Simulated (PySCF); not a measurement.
O2Si. Atoms are numbered in the order given.

```xyz
3

O      0.0000     0.0000    -1.5050
Si     0.0000     0.0000     0.0000
O      0.0000     0.0000     1.5050
```

Coordinates come from a ωB97X-D3(BJ)/def2-TZVP optimisation.

Method: M06-2X/def2-TZVPD in PySCF.

ESP charges are fitted to the potential on shells at 1.4 to 2.0 van der Waals radii. Atomic charges (e):

| atom | meta-Löwdin | IAO | ESP fit |
|---|---|---|---|
| O1 | -0.77 | -0.83 | (withheld) |
| Si2 | 1.54 | 1.65 | (withheld) |
| O3 | -0.77 | -0.83 | (withheld) |

Task: Fill in the missing entries. (Estimate from the structure and the level; the computed values follow.)

Result: 
- O1, ESP fit: -0.59
- Si2, ESP fit: 1.19
- O3, ESP fit: -0.59
